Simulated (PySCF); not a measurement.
In(H)2(Cl)(HOMe) (CH6ClInO), SMILES OC.[Cl][InH2] (of its parts, which are bonded in the computed structure), neutral, multiplicity 1. Atoms are numbered in the order given.

```xyz
10

In     0.7249    -0.2117    -0.2632
H      2.0920     0.7726     0.0503
H      0.2588    -1.2724    -1.5343
Cl    -0.5116    -0.6963     1.7779
C     -2.0658     1.2368    -1.3748
O     -1.0506     1.3222    -0.3907
H     -2.4820     0.2186    -1.4504
H     -1.6185     1.5077    -2.3401
H     -2.8765     1.9484    -1.1545
H     -1.3979     1.0383     0.4777
```

Geometry optimised at PBE0-D3(BJ)/def2-SVP. The def2 effective core potentials stand for the cores of In; spin–orbit coupling is left out.

Computed with PBE/def2-TZVP (PySCF).

Atomic charges (e):

```json
[
 {"atom": "In1", "Mulliken": "0.54", "Löwdin": "…"},
 {"atom": "H2", "Mulliken": "-0.10", "Löwdin": "…"},
 {"atom": "H3", "Mulliken": "-0.11", "Löwdin": "…"},
 {"atom": "Cl4", "Mulliken": "-0.46", "Löwdin": "-0.05"},
 {"atom": "C5", "Mulliken": "-0.22", "Löwdin": "-0.37"},
 {"atom": "O6", "Mulliken": "-0.38", "Löwdin": "0.06"},
 {"atom": "H7", "Mulliken": "0.14", "Löwdin": "0.12"},
 {"atom": "H8", "Mulliken": "0.14", "Löwdin": "0.12"},
 {"atom": "H9", "Mulliken": "0.14", "Löwdin": "0.11"},
 {"atom": "H10", "Mulliken": "0.31", "Löwdin": "…"}
]
```

Task: Complete the blanks. (Estimate from the structure and the level; the computed values follow.)

Result: 
- In1, Löwdin: -0.03
- H2, Löwdin: -0.08
- H3, Löwdin: -0.08
- H10, Löwdin: 0.18
